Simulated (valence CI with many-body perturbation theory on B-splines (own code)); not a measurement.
Which ion has this spectrum?

A relativistic CI+MBPT calculation for an atom or ion with 50 electrons gives these levels (eV):

```csv
J,Parity,E,g
4,even,0.000,0.78
2,even,6.515,0.85
0,even,20.663,
5,even,23.212,0.94
4,even,26.987,0.95
1,even,28.560,0.26
6,even,29.080,0.96
7,even,30.064,0.98
3,even,30.363,0.95
8,even,30.713,0.99
2,even,30.815,0.78
3,even,31.681,1.07
2,even,33.243,1.29
5,even,35.754,1.04
```

The energies are calculated, and their last digits are not significant.

**Question.** Which is it?
A. Rf54+
B. Lr53+
C. Md51+
D. No52+

**Answer.** B. Lr53+, ground level (4f5/2^4) J=4.

Time and hardware: the run behind this took 2.4 min of wall time on one thread of Intel Xeon at 2.3 GHz. The host was shared, so the time is rough.
